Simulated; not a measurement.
Problem. The mean radii <r> (bohr) of the occupied orbitals of an atom or ion are listed with their occupations. All-electron calculation, scalar-relativistic Kohn-Sham, PBEsol, spin-polarised, spherical densities, finite nucleus; Fermi nuclear charge, rms radius of each element as measured or else 0.836 A^(1/3) + 0.57 fm. Program: a radial shooting solver on a logarithmic mesh with Libxc functionals.

| orbital | occ. | <r> |
|---|---|---|
| 1s up | 1 | 0.01106 |
| 1s down | 1 | 0.01106 |
| 2s up | 1 | 0.04636 |
| 2s down | 1 | 0.04636 |
| 2p up | 3 | 0.04521 |
| 2p down | 3 | 0.04521 |
| 3s up | 1 | 0.1203 |
| 3s down | 1 | 0.1203 |
| 3p up | 3 | 0.1279 |
| 3p down | 3 | 0.1279 |
| 3d up | 5 | 0.1173 |
| 3d down | 5 | 0.1173 |
| 4s up | 1 | 0.2573 |
| 4s down | 1 | 0.2573 |
| 4p up | 3 | 0.2836 |
| 4p down | 3 | 0.2836 |
| 4d up | 5 | 0.2928 |
| 4d down | 5 | 0.2928 |
| 4f up | 7 | 0.2806 |
| 4f down | 7 | 0.2806 |
| 5s up | 1 | 0.5153 |
| 5s down | 1 | 0.5154 |
| 5p up | 3 | 0.5894 |
| 5p down | 3 | 0.5894 |
| 5d up | 5 | 0.6747 |
| 5d down | 5 | 0.6746 |
| 6s up | 1 | 1.104 |
| 6s down | 1 | 1.103 |
| 6p up | 3 | 1.373 |
| 6p down | 3 | 1.371 |
| 5f up | 7 | 0.8890 |
| 5f down | 7 | 0.8882 |
| 7p up | 1 | 3.094 |

Name the element and its charge. Open shells, if any, are filled with parallel spins first.

Solution. Z = 105, dubnium, charge +4: Db4+ in [Rn] 5f14 7p1. The 1s radius gives Z: for a bare nucleus <r> = (2 gamma + 1)/(2Z) with gamma = sqrt(1 - (Z/c)^2), 0.01088 bohr for Z = 105, and screening makes it slightly larger (0.01106 here). The occupations add up to 101, and the charge is Z minus that.

Cost: the run behind this needed 0.39 s (wall time) on one thread (processor not recorded).
